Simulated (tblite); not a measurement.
A geometry optimisation, step by step.

Species: C9H7 (doublet state).
Numbering: `[CH:1]#[C:2]/[C:3]=[C:4](\[C:5]#[CH:6])[C:7](=[CH2:8])[CH3:9]` (hydrogens: H10 on C1; H11 on C6; H12, H13 on C8; H14, H15, H16 on C9)
Bond orders are those of one Lewis drawing.

Computed with GFN2-xTB (tblite), gas phase: L-BFGS steps from a force-field or distance-geometry start until the largest atomic force falls under 0.01 eV/Å. 8 of its 75 geometries are shown.

Step 0: E = -613.4680 eV, largest atomic force 4.442 eV/Å
```
atom  x, y, z in Å  |  force x, y, z in eV/Å
C1      0.757   -2.811   -1.544    0.379   0.501  -0.111
C2      1.073   -1.649   -1.296    0.821   0.480  -0.171
C3      1.490   -0.325   -1.000   -1.152  -4.158  -1.056
C4      0.765    0.478   -0.274    1.063   2.712   0.601
C5      1.312    1.813   -0.056   -0.190  -0.130  -0.098
C6      1.752    2.927    0.083   -0.061  -0.285  -0.075
C7     -0.491    0.204    0.376   -1.032   1.428   1.678
C8     -1.033    1.205    1.104   -0.243  -0.656  -0.148
C9     -1.245   -1.058    0.341   -1.007  -0.676  -0.141
H10     0.456   -3.819   -1.781    0.253   0.975   0.262
H11     2.137    3.905    0.210   -0.094  -0.357  -0.036
H12    -1.988    1.063    1.613    0.434   0.124  -0.172
H13    -0.573    2.161    1.205    0.070   0.294   0.027
H14    -0.730   -1.934    0.754    0.090   0.334  -0.301
H15    -2.170   -0.912    0.963    0.721  -0.282  -0.755
H16    -1.521   -1.240   -0.712   -0.053  -0.304   0.497
```

Step 11: E = -614.1104 eV, largest atomic force 0.794 eV/Å
```
atom  x, y, z in Å  |  force x, y, z in eV/Å
C1      0.879   -2.898   -1.667    0.145   0.386   0.083
C2      1.073   -1.738   -1.312   -0.164  -0.208  -0.010
C3      1.283   -0.481   -0.946   -0.186   0.211   0.250
C4      0.761    0.510   -0.228   -0.220  -0.062  -0.050
C5      1.362    1.799   -0.104   -0.347  -0.714  -0.028
C6      1.777    2.912    0.061    0.131   0.288   0.041
C7     -0.559    0.304    0.464    0.236   0.297   0.025
C8     -1.088    1.297    1.188    0.089  -0.439  -0.343
C9     -1.245   -1.032    0.328    0.148   0.287  -0.013
H10     0.509   -3.863   -1.824    0.128  -0.159  -0.143
H11     2.152    3.885    0.201    0.024  -0.122  -0.065
H12    -2.035    1.161    1.685    0.045   0.081   0.025
H13    -0.611    2.257    1.273   -0.025  -0.021   0.064
H14    -0.609   -1.843    0.693   -0.101   0.150   0.073
H15    -2.175   -1.000    0.889    0.037  -0.124   0.046
H16    -1.481   -1.264   -0.713    0.060   0.148   0.044
```

Step 21: E = -614.1962 eV, largest atomic force 0.280 eV/Å
```
atom  x, y, z in Å  |  force x, y, z in eV/Å
C1      0.951   -2.924   -1.709    0.013  -0.164  -0.088
C2      1.013   -1.773   -1.294    0.063   0.110   0.010
C3      1.179   -0.523   -0.901    0.020  -0.040  -0.022
C4      0.684    0.491   -0.210    0.029   0.086  -0.051
C5      1.328    1.745   -0.120    0.112   0.231   0.064
C6      1.787    2.845    0.035   -0.011  -0.114  -0.049
C7     -0.605    0.356    0.498    0.035  -0.130   0.004
C8     -1.121    1.350    1.215   -0.012  -0.021   0.020
C9     -1.254   -0.986    0.349   -0.062   0.077   0.059
H10     0.713   -3.912   -1.969    0.109   0.010  -0.048
H11     2.208    3.799    0.146    0.050  -0.002  -0.030
H12    -2.064    1.201    1.720    0.101   0.188   0.011
H13    -0.620    2.304    1.314   -0.202  -0.193   0.016
H14    -0.574   -1.758    0.724   -0.212   0.048  -0.065
H15    -2.190   -1.029    0.901    0.019  -0.007  -0.029
H16    -1.443   -1.177   -0.711   -0.053  -0.079   0.200
```

Step 32: E = -614.2830 eV, largest atomic force 0.340 eV/Å
```
atom  x, y, z in Å  |  force x, y, z in eV/Å
C1      1.102   -2.928   -1.806    0.126   0.178  -0.005
C2      1.059   -1.791   -1.340    0.010  -0.087  -0.035
C3      1.050   -0.570   -0.862    0.113  -0.012  -0.062
C4      0.603    0.469   -0.181   -0.047   0.138   0.024
C5      1.311    1.696   -0.133    0.158   0.297   0.051
C6      1.881    2.755   -0.060   -0.121  -0.256  -0.004
C7     -0.675    0.375    0.551   -0.127  -0.262   0.070
C8     -1.165    1.387    1.260   -0.031   0.206   0.095
C9     -1.373   -0.950    0.442   -0.086  -0.061  -0.002
H10     1.222   -3.871   -2.240   -0.035  -0.103  -0.023
H11     2.386    3.676    0.011   -0.049  -0.132  -0.046
H12    -2.101    1.306    1.795    0.114  -0.045  -0.090
H13    -0.660    2.340    1.337   -0.018  -0.139  -0.047
H14    -0.751   -1.766    0.822   -0.029   0.192  -0.004
H15    -2.308   -0.941    0.999    0.033   0.029  -0.019
H16    -1.588   -1.180   -0.605   -0.012   0.057   0.097
```

Step 42: E = -614.3278 eV, largest atomic force 0.100 eV/Å
```
atom  x, y, z in Å  |  force x, y, z in eV/Å
C1      1.423   -2.833   -1.972    0.035  -0.026   0.004
C2      1.151   -1.778   -1.400    0.041  -0.049  -0.042
C3      0.937   -0.624   -0.829    0.035   0.027   0.016
C4      0.501    0.415   -0.141   -0.084   0.020  -0.050
C5      1.268    1.610   -0.126    0.060   0.008  -0.033
C6      1.958    2.594   -0.153   -0.054  -0.018   0.015
C7     -0.772    0.380    0.597    0.005  -0.023   0.076
C8     -1.197    1.429    1.297   -0.015  -0.002  -0.034
C9     -1.528   -0.911    0.543   -0.021  -0.016   0.011
H10     1.638   -3.754   -2.426   -0.034   0.049   0.008
H11     2.532    3.472   -0.160   -0.005  -0.032   0.003
H12    -2.119    1.384    1.853   -0.003   0.056  -0.005
H13    -0.648    2.353    1.328    0.009   0.015   0.031
H14    -0.920   -1.717    0.952   -0.017  -0.023  -0.017
H15    -2.451   -0.839    1.111   -0.011   0.006   0.057
H16    -1.780   -1.172   -0.484    0.059   0.008  -0.041
```

Step 53: E = -614.3337 eV, largest atomic force 0.049 eV/Å
```
atom  x, y, z in Å  |  force x, y, z in eV/Å
C1      1.536   -2.796   -2.010   -0.022   0.042   0.014
C2      1.198   -1.767   -1.425    0.019  -0.029  -0.010
C3      0.891   -0.657   -0.812   -0.002  -0.010   0.003
C4      0.458    0.390   -0.136    0.001  -0.012  -0.003
C5      1.250    1.570   -0.150   -0.003  -0.017   0.016
C6      1.962    2.537   -0.185    0.000  -0.012   0.001
C7     -0.799    0.378    0.627   -0.001   0.007  -0.008
C8     -1.206    1.447    1.306    0.002   0.011   0.003
C9     -1.578   -0.901    0.584    0.001   0.002  -0.006
H10     1.775   -3.692   -2.497    0.009  -0.010  -0.008
H11     2.577    3.386   -0.207   -0.013   0.015  -0.001
H12    -2.128    1.438    1.863    0.006   0.011   0.006
H13    -0.634    2.359    1.328    0.002   0.005  -0.001
H14    -0.988   -1.721    0.992    0.010   0.010   0.001
H15    -2.497   -0.808    1.157    0.000  -0.006  -0.006
H16    -1.826   -1.155   -0.447   -0.010  -0.006  -0.001
```

Step 63: E = -614.3354 eV, largest atomic force 0.066 eV/Å
```
atom  x, y, z in Å  |  force x, y, z in eV/Å
C1      1.671   -2.729   -2.076   -0.023   0.016   0.029
C2      1.269   -1.751   -1.447    0.015  -0.043  -0.048
C3      0.808   -0.733   -0.777   -0.012   0.025   0.030
C4      0.407    0.337   -0.117    0.006  -0.012  -0.001
C5      1.234    1.492   -0.161   -0.023  -0.047   0.003
C6      1.977    2.433   -0.234    0.021   0.046   0.008
C7     -0.842    0.378    0.654   -0.011   0.004  -0.020
C8     -1.204    1.476    1.313   -0.016   0.021   0.018
C9     -1.658   -0.878    0.640    0.009  -0.006  -0.004
H10     2.018   -3.562   -2.605    0.026  -0.031  -0.028
H11     2.607    3.270   -0.279    0.006   0.010  -0.005
H12    -2.119    1.515    1.879   -0.022  -0.007   0.011
H13    -0.601    2.368    1.307    0.007  -0.005  -0.004
H14    -1.082   -1.706    1.054   -0.011   0.010   0.002
H15    -2.569   -0.755    1.221    0.025   0.004  -0.005
H16    -1.925   -1.145   -0.384    0.005   0.014   0.014
```

Step 74: E = -614.3363 eV, largest atomic force 0.008 eV/Å
```
atom  x, y, z in Å  |  force x, y, z in eV/Å
C1      1.680   -2.731   -2.080    0.001  -0.003  -0.004
C2      1.278   -1.751   -1.454    0.001   0.003   0.002
C3      0.792   -0.753   -0.770   -0.005  -0.006  -0.002
C4      0.402    0.324   -0.114    0.002  -0.001  -0.002
C5      1.237    1.474   -0.164    0.001   0.008   0.002
C6      1.974    2.419   -0.236   -0.001  -0.005  -0.003
C7     -0.847    0.380    0.657    0.002  -0.001   0.000
C8     -1.205    1.481    1.313    0.000   0.001  -0.004
C9     -1.669   -0.872    0.649   -0.002   0.001   0.001
H10     2.071   -3.532   -2.631   -0.001   0.000   0.002
H11     2.607    3.255   -0.290    0.000   0.004   0.003
H12    -2.119    1.526    1.881    0.001  -0.004  -0.004
H13    -0.596    2.370    1.304    0.000   0.002   0.004
H14    -1.096   -1.701    1.064   -0.003   0.001  -0.001
H15    -2.576   -0.742    1.232    0.001   0.001   0.006
H16    -1.941   -1.138   -0.373    0.003   0.000   0.000
```

Task: Summarise the path.

Result: The energy falls by 83.77 kJ/mol from step 0 to step 74; nine tenths of that is first reached at step 27. It never rises by more than 0.2 meV. The largest force goes from 4.442 to 0.008 eV/Å. Among the bonds C2–C3 changes most, from 1.420 to 1.304 Å; the atoms move by 0.745 Å rms after alignment.

Task: Follow the three bonds and two angles with the largest change from start to end.

Result: 
```csv
step,E above end (kJ/mol),largest force (eV/Å),C2–C3 (Å),C4–C5 (Å),C9–H15 (Å),C2–C3–C4 (°),C4–C7–C9 (°)
0,83.77,4.442,1.420,1.459,1.124,121.9,126.9
3,41.84,1.112,1.330,1.413,1.086,132.8,125.2
6,33.10,0.758,1.317,1.417,1.093,138.9,123.9
10,24.25,0.936,1.325,1.426,1.084,141.8,120.1
13,18.56,0.314,1.327,1.423,1.093,143.6,116.9
16,16.25,0.211,1.323,1.414,1.084,144.8,116.1
19,14.64,0.212,1.321,1.412,1.082,145.6,114.9
23,11.49,0.555,1.323,1.413,1.092,148.4,114.6
26,9.02,0.359,1.320,1.418,1.084,151.0,115.5
29,6.95,0.310,1.317,1.421,1.084,155.3,115.1
32,5.14,0.340,1.312,1.418,1.088,157.3,115.0
35,3.13,0.230,1.310,1.416,1.085,160.2,115.5
39,1.33,0.123,1.309,1.422,1.088,164.5,116.0
42,0.81,0.100,1.306,1.420,1.086,167.9,116.0
45,0.47,0.116,1.306,1.422,1.087,170.5,116.3
48,0.34,0.041,1.306,1.421,1.087,171.6,115.7
51,0.28,0.053,1.305,1.421,1.086,172.7,115.7
55,0.21,0.040,1.305,1.421,1.088,174.3,115.8
58,0.16,0.053,1.305,1.421,1.086,177.2,115.5
61,0.11,0.055,1.303,1.421,1.087,179.2,115.7
64,0.06,0.145,1.303,1.422,1.088,176.0,115.8
68,0.01,0.014,1.304,1.422,1.087,174.4,115.6
71,0.00,0.012,1.305,1.422,1.087,174.5,115.7
74,0.00,0.008,1.304,1.422,1.087,174.5,115.6
```

What follows is the cost of the whole relaxation. The run took 0.4 s on Arm Neoverse V2, one thread, on a shared host.
